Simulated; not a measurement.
Harmonic frequencies (cm⁻¹) at PBE0-D4/def2-TZVP from the program: 50, 55, 169, 183, 205, 310, 311, 359, 365, 505, 581, 588, 704, 706, 792, 831, 865, 866, 886, 925, 967, 972, 973, 987, 1206, 1577, 1579, 2192, 2200, 2200, 2213, 3580, 3609, 3610, 3707, 3707.

Each molecule was computed in one conformer, which needn't be the lowest.

Which molecule is it?
A. `N[SiH2]N[SiH2]N`
B. `O[SiH2]C#C[SiH2]F`
C. `CO[SiH](F)[O][GeH3]`
D. `O[SiH](O)O[SiH](F)F`

A.

Wall-clock times of runs on species here: PBE0-D4/def2-TZVP vibrational analysis (4 runs), 1.8 to 4 min each. They ran on 2 to 4 threads of Arm Neoverse V1 or Arm Neoverse V2 (where recorded), plus one NVIDIA H100 GPU for 2 of the runs. Some shared hosts and GPUs; development build.
